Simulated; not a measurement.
In2+, configuration [Kr] 4d8 5s1 5d2 (not the ground configuration). Method: Dirac Kohn-Sham, exchange-only PBE, spin-unpolarised, spherical densities, finite nucleus; open shells fill j = l - 1/2 first; Fermi nuclear charge, rms radius 4.6156 fm; computed with a radial shooting solver on a logarithmic mesh with Libxc functionals.

Normalised radial functions P(r) = r R(r) (large component), r in bohr:

r,5d5/2
0.001598,0.0000
0.002149,0.0000
0.002889,0.0000
0.003885,0.0000
0.005223,0.0001
0.007022,0.0001
0.009517,0.0003
0.01279,0.0007
0.0172,0.0015
0.02313,0.0034
0.03109,0.0072
0.04181,0.0148
0.05621,0.0288
0.07617,0.0530
0.1024,0.0877
0.1377,0.1281
0.1851,0.1575
0.2489,0.1470
0.3346,0.0701
0.4499,-0.0689
0.6097,-0.2158
0.8198,-0.2692
1.102,-0.1693
1.482,0.0662
1.992,0.3489
2.679,0.5521
3.601,0.5683
4.881,0.3929
6.562,0.1794
8.822,0.0466
11.86,0.0057

5d5/2 (empty): eigenvalue -11.122 eV, 2 radial nodes at r = 0.393, 1.38 bohr, <r> = 3.65 bohr, 90 % of the charge inside 5.39 bohr.

Timing: the run behind this took 0.11 s (wall time) on one thread (processor not recorded).
